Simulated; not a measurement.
Reaction (substitution at a C–O bond): `N#COCF` + `[SH][GeH3]` → `N#C[S][GeH3]` + `OCF`

Calculated with an electronic-structure code (gas phase, PBE0-D4/def2-TZVP geometries, no zero-point term in ΔE). CCSD(T)/CBS is the MP2 limit (def2-TZVPP, def2-QZVPP) plus CCSD(T) − MP2 in def2-TZVPP, frozen cores. This one scheme is used for every species. For Ge outer-core shells are correlated without core-valence functions, which leaves a few kJ/mol of doubt a bond. Scalar relativity is left out up to krypton. Each species was taken in one conformer, which may not be the lowest.

```tsv
species	SCS-MP2/def2-TZVPP energy (Eh)
`N#COCF`	-306.69302
`[SH][GeH3]`	-2475.69560
`N#C[S][GeH3]`	-2567.75711
`OCF`	-214.65815
```

Q: Work out ΔE.

A: ΔE = (-2567.75711) + (-214.65815) − (-306.69302) − (-2475.69560) = -0.02664 Eh = -69.9 kJ/mol. CCSD(T)/CBS gives -69.6 kJ/mol.

Largest T1 diagnostic among the species: 0.014.

The D4 term adds −3.0 kJ/mol with B3LYP and −1.6 kJ/mol with PBE0; it sums over pairs of atoms, weighted by their polarisabilities, and B3LYP, whose exchange is more repulsive, gets the larger term. In def2-TZVPP, CCSD(T) changes the Hartree–Fock value by −15.1 kJ/mol (the triples alone add −2.5 kJ/mol) and MP2 changes it by −24.0 kJ/mol.

B3LYP here is the variant with VWN-RPA as its local correlation; programs differ in this.

Wall times of runs on species here (6 to 7 atoms): PBE0-D4/def2-TZVPP single point (4 runs), 0.9 to 3 s each; PBE0-D4/def2-TZVP vibrational analysis (3 runs), 24 to 95 s each. They ran on 2 threads of AMD EPYC 7B13 or AMD EPYC 7R13 (where recorded). Some hosts were shared, so the times are rough. The program was a development build.
